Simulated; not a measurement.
Values are calculated unless marked as measured or tabulated.
Isoelectronic series with 17 electrons, all held in the configuration [Ne] 3s2 3p5, which need not be the ground one along the series. Code: a radial shooting solver on a logarithmic mesh with Libxc functionals. Model: scalar-relativistic Kohn-Sham, PBE, spin-polarised, spherical densities, point nucleus; open shells are filled with parallel spins first (spin-orbit coupling, left out, can overturn this in heavy ions). Total energies (hartree) and mean radii <r> (bohr):

ion    E (hartree)  3p down   3p up  3s down   3s up
Fr70+  -18377.4585   0.1509  0.1509   0.1507  0.1506
Ra71+  -18869.6013   0.1488  0.1488   0.1483  0.1483
Ac72+  -19370.6251   0.1467  0.1467   0.1460  0.1459
Th73+  -19880.7016   0.1447  0.1447   0.1437  0.1437
Pa74+  -20400.0112   0.1427  0.1427   0.1415  0.1414
U75+   -20928.7436   0.1408  0.1408   0.1393  0.1392
Np76+  -21467.0981   0.1389  0.1389   0.1371  0.1371
Pu77+  -22015.2848   0.1371  0.1370   0.1350  0.1350
Am78+  -22573.5250   0.1353  0.1352   0.1329  0.1329
Cm79+  -23142.0525   0.1335  0.1335   0.1309  0.1309
Bk80+  -23721.1145   0.1318  0.1317   0.1289  0.1289
Cf81+  -24310.9727   0.1301  0.1300   0.1269  0.1269

Timing: 12 timed runs behind this took 0.11 to 0.12 s of wall time each (median 0.12 s), on one thread (processor not recorded).
